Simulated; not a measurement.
Species: neutral meitnerium. Configuration: [Rn] 5f13 6d8 7s1 7p1 (a chosen configuration; the ground configuration is not known).

Calculated with a radial shooting solver on a logarithmic mesh with Libxc functionals: Dirac Kohn-Sham, PBE, spin-unpolarised, spherical densities, point nucleus; open shells fill j = l - 1/2 first.

Energy parts (eV):
part                       energy
total                 -1199097.00
kinetic                1693720.72
electron-nucleus      -3304906.08
Hartree                 430230.20
exchange-correlation    -18141.84

Orbitals (lengths in bohr, moments of r in powers of bohr; r(90%) holds 90 % of the orbital's charge):
[
 {"orbital": "1s1/2", "occ.": "2", "eigenvalue (eV)": "-178944.3", "r(90%)": "0.0195", "<r^4>": "7.271e-08"},
 {"orbital": "2s1/2", "occ.": "2", "eigenvalue (eV)": "-35884.18", "r(90%)": "0.0681", "<r^4>": "8.913e-06"},
 {"orbital": "2p1/2", "occ.": "2", "eigenvalue (eV)": "-34725.60", "r(90%)": "0.0578", "<r^4>": "4.789e-06"},
 {"orbital": "2p3/2", "occ.": "4", "eigenvalue (eV)": "-25388.35", "r(90%)": "0.0751", "<r^4>": "0.00001329"},
 {"orbital": "3s1/2", "occ.": "2", "eigenvalue (eV)": "-9534.788", "r(90%)": "0.166", "<r^4>": "0.0003210"},
 {"orbital": "3p1/2", "occ.": "2", "eigenvalue (eV)": "-9021.267", "r(90%)": "0.159", "<r^4>": "0.0002638"},
 {"orbital": "3p3/2", "occ.": "4", "eigenvalue (eV)": "-6776.637", "r(90%)": "0.190", "<r^4>": "0.0005507"},
 {"orbital": "3d3/2", "occ.": "4", "eigenvalue (eV)": "-6045.960", "r(90%)": "0.169", "<r^4>": "0.0003333"},
 {"orbital": "3d5/2", "occ.": "6", "eigenvalue (eV)": "-5651.426", "r(90%)": "0.177", "<r^4>": "0.0004028"},
 {"orbital": "4s1/2", "occ.": "2", "eigenvalue (eV)": "-2681.030", "r(90%)": "0.344", "<r^4>": "0.006082"},
 {"orbital": "4p1/2", "occ.": "2", "eigenvalue (eV)": "-2441.491", "r(90%)": "0.343", "<r^4>": "0.005958"},
 {"orbital": "4p3/2", "occ.": "4", "eigenvalue (eV)": "-1809.107", "r(90%)": "0.402", "<r^4>": "0.01126"},
 {"orbital": "4d3/2", "occ.": "4", "eigenvalue (eV)": "-1456.905", "r(90%)": "0.399", "<r^4>": "0.01078"},
 {"orbital": "4d5/2", "occ.": "6", "eigenvalue (eV)": "-1352.411", "r(90%)": "0.415", "<r^4>": "0.01260"},
 {"orbital": "4f5/2", "occ.": "6", "eigenvalue (eV)": "-889.4688", "r(90%)": "0.399", "<r^4>": "0.01059"},
 {"orbital": "4f7/2", "occ.": "8", "eigenvalue (eV)": "-859.0879", "r(90%)": "0.406", "<r^4>": "0.01139"},
 {"orbital": "5s1/2", "occ.": "2", "eigenvalue (eV)": "-677.5504", "r(90%)": "0.672", "<r^4>": "0.09052"},
 {"orbital": "5p1/2", "occ.": "2", "eigenvalue (eV)": "-574.3016", "r(90%)": "0.692", "<r^4>": "0.1010"},
 {"orbital": "5p3/2", "occ.": "4", "eigenvalue (eV)": "-397.3000", "r(90%)": "0.811", "<r^4>": "0.1905"},
 {"orbital": "5d3/2", "occ.": "4", "eigenvalue (eV)": "-252.5410", "r(90%)": "0.879", "<r^4>": "0.2600"},
 {"orbital": "5d5/2", "occ.": "6", "eigenvalue (eV)": "-227.1338", "r(90%)": "0.916", "<r^4>": "0.3072"},
 {"orbital": "5f5/2", "occ.": "6", "eigenvalue (eV)": "-58.7101", "r(90%)": "1.15", "<r^4>": "0.7728"},
 {"orbital": "5f7/2", "occ.": "7", "eigenvalue (eV)": "-53.6678", "r(90%)": "1.18", "<r^4>": "0.8577"},
 {"orbital": "6s1/2", "occ.": "2", "eigenvalue (eV)": "-117.1182", "r(90%)": "1.40", "<r^4>": "1.687"},
 {"orbital": "6p1/2", "occ.": "2", "eigenvalue (eV)": "-81.7826", "r(90%)": "1.52", "<r^4>": "2.366"},
 {"orbital": "6p3/2", "occ.": "4", "eigenvalue (eV)": "-46.9494", "r(90%)": "1.88", "<r^4>": "5.465"},
 {"orbital": "6d3/2", "occ.": "4", "eigenvalue (eV)": "-9.2308", "r(90%)": "2.76", "<r^4>": "26.43"},
 {"orbital": "6d5/2", "occ.": "4", "eigenvalue (eV)": "-6.7656", "r(90%)": "3.04", "<r^4>": "39.63"},
 {"orbital": "7s1/2", "occ.": "1", "eigenvalue (eV)": "-9.1993", "r(90%)": "3.83", "<r^4>": "94.42"},
 {"orbital": "7p1/2", "occ.": "1", "eigenvalue (eV)": "-3.1311", "r(90%)": "5.37", "<r^4>": "367.5"},
 {"orbital": "7p3/2", "occ.": "0", "eigenvalue (eV)": "-1.1792", "r(90%)": "7.98", "<r^4>": "1783"}
]

The highest occupied level is 7p1/2 at -3.131 eV. The density falls to 0.001 e/bohr^3 at r = 4.66 bohr.

Run time: the calculation behind this took 0.19 s on one thread (processor not recorded).
